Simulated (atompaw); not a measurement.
# Which setting gave this result? (neptunium (Np), PAW (atompaw))

Base potential:

* Element: Np (Z = 93)
* Generator: atompaw 4.2.0.5
* Type: PAW
* Functional: PBE
* Relativity: scalar-relativistic
* Frozen core: [Rn]
* Valence charge: 7
* Reference configuration: 5f4 6d1 7s2 7p0
* Partial waves: 7s (bound): rc 3.00 bohr; 7s channel at 0.3 Ry: rc 3.00 bohr; 7p (bound, empty): rc 3.00 bohr; 7p channel at 0.5 Ry: rc 3.00 bohr; 6d (bound): rc 3.00 bohr; 6d channel at 0.35 Ry: rc 3.00 bohr; 5f (bound): rc 3.00 bohr; 5f channel at 2.5 Ry: rc 1.40 bohr
* Local potential: bessel scheme, radius 2.10 bohr
* Core correction: smooth core density matched at 2.10 bohr
* Augmentation charge: gaussian compensation charge, radius 2.50 bohr; PAW radius 3.00 bohr; waves and projectors: custom polynom vanderbiltortho

Cutoffs, loose and tight: the cutoffs (Ry, on a coarse ladder) from which the occupation-weighted sum of valence levels, in a spherical-Bessel basis at the reference potential, stays within 10 and 1 mRy of its value at 400 Ry. They see the waves, projectors and local potential, not the compensation charge or the core.

Only the scale of all radii (base = 1) is moved:

```csv
scale of all radii (base = 1),"cutoff, loose","cutoff, tight",bound ghosts
0.78,25 Ry,40 Ry,"s, p"
0.99,15 Ry,25 Ry,"s, p"
1.09,10 Ry,18 Ry,"s, p"
1.19,8 Ry,15 Ry,"s, p"
1.26,8 Ry,12 Ry,"s, p"
```

Q: One more run gave cutoff, loose: 18 Ry; cutoff, tight: 30 Ry; bound ghosts: s, p. Which value of the scale of all radii (base = 1) was used?

A: 0.87. The tight cutoff moves one way along this sweep, from 40 Ry at 0.78 to 12 Ry at 1.26, which places the run between 0.78 and 0.99.

Time and hardware: 7 timed runs behind this needed 15 to 16 s of wall time each (median 16 s), on one thread (processor not recorded).
